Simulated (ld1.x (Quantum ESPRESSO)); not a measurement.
# PBE TM dataset for francium (Fr), fully relativistic all-electron reference.

```
Element                 : Fr
Generator               : ld1.x (Quantum ESPRESSO) 7.5
Type                    : norm-conserving Troullier–Martins (Kleinman–Bylander form)
Functional              : PBE
Relativity              : fully relativistic
Frozen core             : [Xe] 4f14 5d10
Valence charge          : 9
Reference configuration : 6s2 6p6 7s1 7p0
Partial waves           : 6s (bound): rc 2.30 bohr; 6p (bound): rc 3.35 bohr; 6d channel at 0.35 Ry: rc 3.30 bohr
Local potential         : all-electron potential smoothed inside 1.75 bohr (lloc = -2)
Core correction         : Bessel-smoothed model core inside 2.15 bohr
```

Open shells are filled in proportion to 2j + 1 (rel_dist='average').

Occupied shells without a wave of their own: 7s. They enter only through the test configuration that unscreens the potential, and ld1.x also counts them in the model core charge.

**Question.** Does the generator finish with these settings?

**Answer.** Yes, a potential is produced.

**Question.** Estimate the cutoffs (Ry, on a coarse ladder) from which the occupation-weighted sum of valence levels, in a spherical-Bessel basis at the reference potential, stays within 10 and 1 mRy of its value at 400 Ry.

**Answer.** 25 Ry and 35 Ry.

**Question.** Does the potential have ghost states?

**Answer.** No extra level below or beside the all-electron valence levels (s, p1/2, p3/2, d3/2, d5/2, f tested).

**Question.** Tests: 6s2 6p6 7s0 7p0; 6s2 6p6 7s0.5 7p0; 6s2 6p6 7s0 7p1; 6s1 6p6 7s1 7p0; 6s2 6p5 7s1 7p0. Which has the largest error in its energy relative to the reference configuration, and how large is it?

**Answer.** 6s2 6p6 7s0 7p0, with -487 meV (all-electron minus pseudo) on +4.03 eV.

ld1.x takes every shell without a wave as core, so the model core holds the 7s electrons as well and exchange and correlation see them twice. This cancels in the reference configuration, but the file is broken for other ones, and its errors say nothing about a proper core correction.

The calculation behind this took 1.8 s on one thread (processor not recorded).
